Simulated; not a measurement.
Results of a calculation; reference values are marked as such.
Ionisation ladder of holmium, from Ho44+ to Ho65+. Each ion is in the ground configuration listed by NIST, and IE = E(next ion) - E(this ion). Code: a radial shooting solver on a logarithmic mesh with Libxc functionals. Model: scalar-relativistic Kohn-Sham, PBEsol, spin-polarised, spherical densities, finite nucleus; open shells are filled with parallel spins first (spin-orbit coupling, left out, can overturn this in heavy ions); Fermi nuclear charge, rms radius 5.2022 fm.

species  configuration  E (hartree)  IE, Delta-SCF (eV)  -e(HOMO) (eV)     HOMO  <r> HOMO (bohr)  IE, NIST (eV)    kind  error (eV)
Ho44+         [Ar] 3d5  -11063.8658              3627.1         3569.9    3d up            0.192           3592  theory       +35.1
Ho45+         [Ar] 3d4  -10930.5707              3745.3         3687.5    3d up            0.191           3760  theory       -14.7
Ho46+         [Ar] 3d3  -10792.9350              3864.4         3806.1    3d up            0.189           3880  theory       -15.6
Ho47+         [Ar] 3d2  -10650.9212              3984.4         3925.8    3d up            0.188           4009  theory       -24.6
Ho48+         [Ar] 3d1  -10504.4970              4105.1         4046.2    3d up            0.186           4131  theory       -25.9
Ho49+             [Ar]  -10353.6383              4538.8         4487.7       3p            0.209           4469  theory       +69.8
Ho50+     [Ne] 3s2 3p5  -10186.8410              4645.0         4594.2  3p down            0.208           4576  theory       +69.0
Ho51+     [Ne] 3s2 3p4  -10016.1416              4749.4         4699.7  3p down            0.207           4693  theory       +56.4
Ho52+     [Ne] 3s2 3p3   -9841.6032              4887.7         4834.9    3p up            0.206           4802  theory       +85.7
Ho53+     [Ne] 3s2 3p2   -9661.9853              4996.6         4944.2    3p up            0.205           5135  theory      -138.4
Ho54+     [Ne] 3s2 3p1   -9478.3643              5103.7         5052.3    3p up            0.203           5258  theory      -154.3
Ho55+         [Ne] 3s2   -9290.8070              5507.9         5461.6       3s            0.208           5494  theory       +13.9
Ho56+         [Ne] 3s1   -9088.3942              5624.8         5578.1    3s up            0.207           5611  theory       +13.8
Ho57+             [Ne]   -8881.6852             12770.9        12629.2       2p           0.0765          12495  theory      +275.9
Ho58+     [He] 2s2 2p5   -8412.3651             13063.0        12922.4  2p down           0.0760          12790  theory      +273.0
Ho59+     [He] 2s2 2p4   -7932.3077             13349.7        13212.5  2p down           0.0755          13116  theory      +233.7
Ho60+     [He] 2s2 2p3   -7441.7149             13740.4        13593.0    2p up           0.0748          13417  theory      +323.4
Ho61+     [He] 2s2 2p2   -6936.7629             14042.1        13895.8    2p up           0.0744          14639  theory      -596.9
Ho62+     [He] 2s2 2p1   -6420.7242             14338.0        14195.2    2p up           0.0739          14998  theory      -660.0
Ho63+         [He] 2s2   -5893.8123             15476.4        15365.9       2s           0.0841          15448  theory       +28.4
Ho64+         [He] 2s1   -5325.0633             15770.8        15658.5    2s up           0.0837        15745.8  theory       +25.0
Ho65+             [He]   -4745.4988               63940          63486       1s           0.0206        63772.4  theory      +167.2

Reference values: NIST Atomic Spectra Database (exp. = measured, semi-emp. = semi-empirical, theory = theoretical value adopted there). The ionisation energy per charge of the ion left behind rises most, in proportion, at Ho65+ ([He]), from 242.63 to 968.78 eV. Open shells are spherical and high-spin; term and fine-structure splittings are not resolved. Spin-orbit splitting is averaged out at the scalar-relativistic level.

Run times: 23 timed runs behind this took 0.03 to 0.13 s of wall time each (median 0.09 s), on one thread (processor not recorded).
